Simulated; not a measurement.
A set of 12 reactions (redistribution), with CCSD(T)/CBS values in kJ/mol:

```tsv
reaction	ΔE
`[F][Hf]([F])([Cl])[Cl]` + `FB(Br)Br` → `[F][Hf]([F])([F])[Cl]` + `ClB(Br)Br`	36.8
`CC[Se][Hf]([Cl])([Cl])[Cl]` + `[CH3][In]([F])[F]` → `C[Se][Hf]([Cl])([Cl])[Cl]` + `C[CH2][In]([F])[F]`	19.6
`[SiH3][O][Cd][O][SiH3]` + `OB(O)F` → `[OH][Cd][O][SiH3]` + `OB(F)O[SiH3]`	16.2
`C[C](C)([AlH2])S` + `[SiH3][S][SnH3]` → `[AlH2][S][SnH3]` + `CC(C)([SiH3])S`	-74.0
`[F][SnH]([SiH3])[Cl]` + `S[CH2][SbH2]` → `[SiH3][CH2][SbH2]` + `[F][SnH]([SH])[Cl]`	-94.6
`N[SiH2]BF` + `NCBCl` → `N[SiH2]CBCl` + `NBF`	-274.4
`B[SiH]1BS1` + `C[Si](O)(F)F` → `B[Si](O)(F)F` + `C[SiH]1BS1`	37.6
`BS[SiH3]` + `C[N]=[V]([NH2])([NH2])[NH2]` → `BS[SiH2]C` + `[NH]=[V]([NH2])([NH2])[NH2]`	-49.7
`[F][Hf]([F])([Cl])[Cl]` + `C[O][GeH2][SH]` → `[F][Hf]([F])([SH])[Cl]` + `C[O][GeH2][Cl]`	51.0
`FB[O][GeH3]` + `FC(F)(F)O[SiH3]` → `FBOC(F)(F)F` + `[SiH3][O][GeH3]`	10.6
`C=C[SiH2]CN` + `F[SiH2]N[SiH3]` → `C=C[SiH2][SiH2]F` + `NCN[SiH3]`	129.4
`S[SiH2][SnH3]` + `CO[SiH2]F` → `CO[SiH2]S` + `F[SiH2][SnH3]`	31.5
```

Computed with an electronic-structure code on PBE0-D4/def2-TZVP structures; ΔE is electronic, products minus reactants. CBS: MP2 limit from def2 TZ/QZ plus the TZ coupled-cluster correction, frozen cores. This one scheme is used for every species. Functionals use def2-TZVPP. B3LYP here is the variant with VWN-RPA as its local correlation; programs differ in this. Elements past krypton have def2 core potentials. For Br, Cd, Ge, Hf, In, Sb, Se, Sn, V outer-core shells are correlated without core-valence functions, which leaves a few kJ/mol of doubt a bond. Scalar relativity is left out up to krypton. One conformer a species, not always the lowest. Close contacts that the SMILES don't draw, and that count in the energies: H···Hf 2.67 Å in `CC[Se][Hf]([Cl])([Cl])[Cl]`.

(1) Give the mean, mean absolute and largest difference (level minus CCSD(T)/CBS, kJ/mol) for: PBE-D4, r2SCAN-D4, B3LYP-D4, ωB97X-V, B2PLYP, HF/def2-TZVPP, SCS-MP2/def2-TZVPP, CCSD/def2-TZVPP, CCSD(T)/def2-TZVPP, HF/def2-QZVPP, MP2/def2-QZVPP, SCS-MP2/def2-QZVPP, MP2/CBS(def2), CCSD/CBS(def2). (Best estimate.)

The largest T1 diagnostic in the set is 0.032, for `[NH]=[V]([NH2])([NH2])[NH2]` (customary mark 0.02).

CCSD(T)/CBS is a level of theory with its own doubt, and the functionals carry their triple-zeta basis error, so these figures describe this set and don't rank the functionals.

Results:

(1) The program gave:
| level | mean | mean absolute | largest |
| --- | --- | --- | --- |
| PBE-D4 | 0.5 | 6.9 | -22.1 |
| r2SCAN-D4 | -0.1 | 2.5 | 10.1 |
| B3LYP-D4 | 0.6 | 2.7 | -7.7 |
| ωB97X-V | -0.2 | 3.2 | -8.5 |
| B2PLYP | 0.9 | 2.4 | 9.6 |
| HF/def2-TZVPP | 0.5 | 5.1 | 22.0 |
| SCS-MP2/def2-TZVPP | 1.5 | 3.9 | 21.7 |
| CCSD/def2-TZVPP | 0.3 | 1.5 | 4.6 |
| CCSD(T)/def2-TZVPP | 0.5 | 1.4 | 4.1 |
| HF/def2-QZVPP | 0.4 | 5.1 | 21.8 |
| MP2/def2-QZVPP | 1.1 | 5.2 | 21.9 |
| SCS-MP2/def2-QZVPP | 1.1 | 3.7 | 20.3 |
| MP2/CBS(def2) | 0.9 | 5.1 | 21.2 |
| CCSD/CBS(def2) | -0.1 | 1.1 | -2.9 |

Wall-clock times of runs on species here (4 to 15 atoms): PBE-D4/def2-TZVPP single point (47 runs), 0.45 to 33 s each on 2 to 4 threads, plus one NVIDIA H100 GPU for 4 of the runs; B3LYP-D4/def2-TZVPP single point (47 runs), 0.6 s to 2.8 min each on 2 to 4 threads, plus one NVIDIA H100 GPU for 4 of the runs; wB97X-V/def2-TZVPP single point (47 runs), 1.1 s to 2.6 min each on 2 to 4 threads, plus one NVIDIA H100 GPU for 4 of the runs; CCSD(T)/def2-QZVPP single point (3 runs), 13 s to 2.8 min each on 2 threads, plus one NVIDIA H100 GPU for 2 of the runs; PBE0-D4/def2-TZVP relaxation (47 runs), 3 s to 4.8 min each on 2 to 4 threads, plus one NVIDIA H100 GPU for 10 of the runs; PBE0-D4/def2-TZVP vibrational analysis (41 runs), 11 s to 6.5 min each on 2 to 4 threads, plus one NVIDIA H100 GPU for 7 of the runs. They ran on various AMD EPYC, Arm Neoverse and Intel Xeon processors (where recorded). Some hosts and some GPUs were shared, so the times are rough. The program was a development build.
